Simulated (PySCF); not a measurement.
cyclopropanecarbaldehyde (C₄H₆O), SMILES O=CC1CC1. Heavy atoms are numbered as in [O:1]=[CH:2][CH:3]1[CH2:4][CH2:5]1. Hydrogens are named by the atom that carries them.

Coordinates come from a B3LYP-D3(BJ)/def2-SVP optimisation. One conformer was computed; it need not be the lowest.

Computed with PBE/def2-TZVP run with PySCF.

Atomic charges (e), one atom of each kind:

```json
[
 {"atom": "O1", "meta-Löwdin": "?", "IAO": "-0.40"},
 {"atom": "C2 (CH)", "meta-Löwdin": "?", "IAO": "0.24"},
 {"atom": "C3 (CH)", "meta-Löwdin": "-0.16", "IAO": "-0.20"},
 {"atom": "C4 (CH2)", "meta-Löwdin": "-0.22", "IAO": "-0.27"},
 {"atom": "H on C2", "meta-Löwdin": "0.07", "IAO": "0.10"},
 {"atom": "H on C3", "meta-Löwdin": "0.12", "IAO": "0.15"},
 {"atom": "H on C4", "meta-Löwdin": "?", "IAO": "0.16"}
]
```

### Question
Some entries are withheld; supply them. (Estimate from the structure and the level; the computed values follow.)

### Answer

- O1, meta-Löwdin: -0.39
- C2 (CH), meta-Löwdin: 0.25
- H on C4, meta-Löwdin: 0.13

Computed Mayer and Wiberg (Löwdin basis) orders of the bonds:
| bond | Mayer | Wiberg |
|---|---|---|
| O1–C2 | 2.12 | 2.72 |
| C2–C3 | 1.00 | 1.28 |
| C3–C4 | 0.90 | 1.17 |
| C3–C5 | 0.90 | 1.17 |
| C4–C5 | 1.02 | 1.32 |
